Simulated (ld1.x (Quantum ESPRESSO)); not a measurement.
# Building the TM potential for protactinium (Pa) (PBE, scalar-relativistic).

ld1.x (Quantum ESPRESSO) 7.5 was run on this input:

```
&input
   title='Pa', zed=91., rel=1, dft='PBE', iswitch=3,
   config='[Rn] 5f2 6d1.5 7s1.5 7p0',
   nld=4, rlderiv=4.55, eminld=-5.0, emaxld=5.0, deld=0.02
 /
 &inputp
   pseudotype=2, tm=.true., lloc=0,
   nlcc=.true., new_core_ps=.true., rcore=1.05,
   file_pseudopw='Pa.UPF', file_wfcaegen='ae.wfc', file_wfcncgen='nc.wfc', file_beta='beta', file_chi='chi'
 /
4
6P  2  1   6.00   0.00  2.45  2.45  0.0
6D  3  2   1.50   0.00  4.20  4.20  0.0
5F  4  3   2.00   0.00  1.60  1.60  0.0
6S  1  0   2.00   0.00  1.70  1.70  0.0
 &test
   configts(1)='5f2 6s2 6p6 6d1.5 7s1.5 7p0'
 /
```

Command:

```bash
ld1.x < Pa.in > Pa.out
```

The program printed (shortened: banner, matrices, multipoles, cross overlaps and the repeated all-electron block are left out):

```
[... start of the log left out ...]

      Wfc   6P  rcut= 2.433  Using Troullier-Martins method

      Wfc   6D  rcut= 4.217  Using Troullier-Martins method

      Wfc   5F  rcut= 1.591  Using Troullier-Martins method

       Warning: n=2, l=0 expected 1 nodes, found 0
       Setting wfc to zero for this iteration
       (This warning will only be printed once per wavefunction)

     ------------------- End of pseudopotential generation -------------------

     Computing logarithmic derivative in   4.57410

       Warning: n=4, l=3 expected 0 nodes, found 1
       Setting wfc to zero for this iteration
       (This warning will only be printed once per wavefunction)

       Warning: n=2, l=1 expected 0 nodes, found 1
       Setting wfc to zero for this iteration
       (This warning will only be printed once per wavefunction)

       Warning: n=3, l=2 expected 0 nodes, found 1
       Setting wfc to zero for this iteration
       (This warning will only be printed once per wavefunction)

     [... 2 repeated lines left out ...]
       (This warning will only be printed once per wavefunction)

 %%%%%%%%%%%%%%%%%%%%%%%%%%%%%%%%%%%%%%%%%%%%%%%%%%%%%%%%%%%%%%%%%%%%%%%%%%%%%%
     Error in routine run_pseudo (1):
     Errors in PS-KS equation
 %%%%%%%%%%%%%%%%%%%%%%%%%%%%%%%%%%%%%%%%%%%%%%%%%%%%%%%%%%%%%%%%%%%%%%%%%%%%%%

     stopping ...
```

The run stopped because the pseudo-atom solver did not find the valence states with the expected number of nodes, which is the usual sign of a ghost state.

The run took about 0.74 s on one core of a shared server CPU.
